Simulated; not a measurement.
Reactions of `[CH3][Al]([CH3])[SeH]`.

Isolated molecules relaxed with PBE0-D4/def2-TZVP; ΔE leaves out vibrations. CCSD(T)/CBS is the MP2 limit (def2-TZVPP, def2-QZVPP) plus CCSD(T) − MP2 in def2-TZVPP, frozen cores. For Ge, Se outer-core shells are correlated without core-valence functions, which leaves a few kJ/mol of doubt a bond. Scalar relativity is left out up to krypton. Each species was taken in one conformer, which may not be the lowest. Close contacts that the SMILES don't draw, and that count in the energies: Cl···Al 2.50 Å in `[CH3][Al]([CH3])[CH2]Cl`.

| reaction | MP2/CBS(def2) (kJ/mol) |
| --- | --- |
| `[CH3][Al]([CH3])[SeH]` + `C[O][Ge]([F])([F])[F]` → `C[O][Ge]([F])([F])[SeH]` + `[CH3][Al]([CH3])[F]` | -72 |
| `[CH3][Al]([CH3])[SeH]` + `C#CSC` → `CSC#C[SeH]` + `[CH3][AlH][CH3]` | 173 |
| `[CH3][Al]([CH3])[SeH]` + `OB(F)[SiH3]` → `[CH3][Al]([OH])[SeH]` + `CB(F)[SiH3]` | 1 |
| `[CH3][Al]([CH3])[SeH]` + `C=NC(=C)F` → `C=[N][Al]([CH3])[SeH]` + `C=C(C)F` | -68 |
| `[CH3][Al]([CH3])[SeH]` + `CC(F)(F)CCl` → `CC(F)(F)[SeH]` + `[CH3][Al]([CH3])[CH2]Cl` | 159 |
| `[CH3][Al]([CH3])[SeH]` + H₂Se → `[SeH][SeH]` + `[CH3][AlH][CH3]` | 144 |
| `[CH3][Al]([CH3])[SeH]` + `[NH2][Ge]([F])([F])[F]` → `[CH3][Al]([CH3])[NH2]` + `[F][Ge]([F])([F])[SeH]` | 6 |
| `[CH3][Al]([CH3])[SeH]` + `C=C[SiH2]N` → `N[SiH2][SeH]` + `C=[CH][Al]([CH3])[CH3]` | 59 |
| `[CH3][Al]([CH3])[SeH]` + `CC[Si]O` → `[CH3][Al]([OH])[SeH]` + `CC[Si]C` | 7 |
| `[CH3][Al]([CH3])[SeH]` + `C#CC(=O)S` → `C#[C][Al]([CH3])[CH3]` + `O=C(S)[SeH]` | 71 |

Give the CCSD(T)/CBS values in the same order. (An estimate is asked.)

The program gave: -69, 173, 2, -65, 157, 140, 5, 59, 7, 68 kJ/mol.

Largest T1 diagnostic: 0.017, for `C#CC(=O)S`.

Wall-clock times of runs on species here (3 to 14 atoms): PBE0-D4/def2-TZVPP single point (29 runs), 0.56 to 24 s each on 2 to 4 threads, plus one NVIDIA H100 GPU for one of the runs; PBE0-D4/def2-TZVP vibrational analysis (24 runs), 4.5 s to 5.3 min each on 2 to 4 threads. They ran on various AMD EPYC, Arm Neoverse and Intel Xeon processors (where recorded). Some hosts and some GPUs were shared, and the program was a development build.
